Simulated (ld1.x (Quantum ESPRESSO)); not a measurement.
**PBEsol PAW dataset for zirconium, scalar-relativistic all-electron reference.**

ld1.x (Quantum ESPRESSO) 7.5 was run on this input:

```
&input
   title='Zr', zed=40., rel=1, dft='PBESOL', iswitch=3,
   config='[Kr] 4d2 5s0.5 5p0',
   nld=3, rlderiv=3.35, eminld=-5.0, emaxld=5.0, deld=0.02
 /
 &inputp
   pseudotype=3, lpaw=.true., tm=.true., lloc=-1, rcloc=1.35,
   nlcc=.true., new_core_ps=.true., rcore=1.60,
   which_augfun='PSQ', rmatch_augfun_nc=.true.,
   file_pseudopw='Zr.UPF', file_wfcaegen='ae.wfc', file_wfcncgen='nc.wfc', file_beta='beta', file_chi='chi', file_wfcusgen='us.wfc'
 /
6
5S  1  0   0.50   0.00  2.35  3.10  0.0
5S  1  0   0.00   3.50  2.35  3.10  0.0
4P  2  1   6.00   0.00  1.80  1.80  0.0
5P  3  1   0.00   0.00  1.80  1.80  0.0
4D  3  2   2.00   0.00  1.10  1.55  0.0
4D  3  2   0.00   1.85  1.10  1.55  0.0
 &test
   configts(1)='4p6 4d2 5s0.5 5p0'
 /
```

Command:

```bash
ld1.x < Zr.in > Zr.out
```

Resulting log (shortened: banner, matrices, multipoles, cross overlaps and the repeated all-electron block are left out):

```
[... start of the log left out ...]
     s(2S/2S) =  1.000000  <r> =   0.1627  <r2> =    0.0312  r(max) =   0.1368
     s(2P/2P) =  1.000000  <r> =   0.1418  <r2> =    0.0246  r(max) =   0.1093
     s(3S/3S) =  1.000000  <r> =   0.4588  <r2> =    0.2414  r(max) =   0.4060
     s(3P/3P) =  1.000000  <r> =   0.4624  <r2> =    0.2492  r(max) =   0.4010
     s(4S/4S) =  1.000000  <r> =   1.2127  <r2> =    1.6681  r(max) =   1.0764
     s(4P/4P) =  1.000000  <r> =   1.3662  <r2> =    2.1410  r(max) =   1.1748
     s(3D/3D) =  1.000000  <r> =   0.4526  <r2> =    0.2479  r(max) =   0.3451
     s(4D/4D) =  1.000000  <r> =   2.0662  <r2> =    5.1287  r(max) =   1.5859
     s(5S/5S) =  1.000000  <r> =   3.2895  <r2> =   12.1791  r(max) =   2.9260
     s(5P/5P) =  1.000000  <r> =   4.0248  <r2> =   18.2705  r(max) =   3.5294

     ------------------------ End of All-electron run ------------------------

     --------------------- Generating PAW atomic setup --------------------

      Generating local potential from pseudized AE potential:
      Matching radius rcloc =   1.3500

      Local pseudo, rcloc= 1.365 Estimated cut-off energy=    12.94 Ry

      Computing core charge for nlcc:

       r > 1.61 : true rho core
      Core charge pseudized with two Bessel functions
      Integrated core pseudo-charge :   3.34
      Wfc-us  5S rcutus= 3.115  Estimated cut-off energy=     4.71 Ry
      Wfc-us  5S rcutus= 3.115  Estimated cut-off energy=    12.65 Ry
      Wfc-us  4D rcutus= 1.547  Estimated cut-off energy=    46.22 Ry
      Wfc-us  4D rcutus= 1.547  Estimated cut-off energy=    53.92 Ry

 %%%%%%%%%%%%%%%%%%%%%%%%%%%%%%%%%%%%%%%%%%%%%%%%%%%%%%%%%%%%%%%%%%%%%%%%%%%%%%
     Error in routine invmat (3):
     error in DGETRF
 %%%%%%%%%%%%%%%%%%%%%%%%%%%%%%%%%%%%%%%%%%%%%%%%%%%%%%%%%%%%%%%%%%%%%%%%%%%%%%

     stopping ...
```

The run stopped because a PAW channel has rcut = rcutus, so it is not pseudised and its block of the matrix B = ⟨φ|χ⟩ is zero.

The run took about 0.09 s on one core of a shared server CPU.
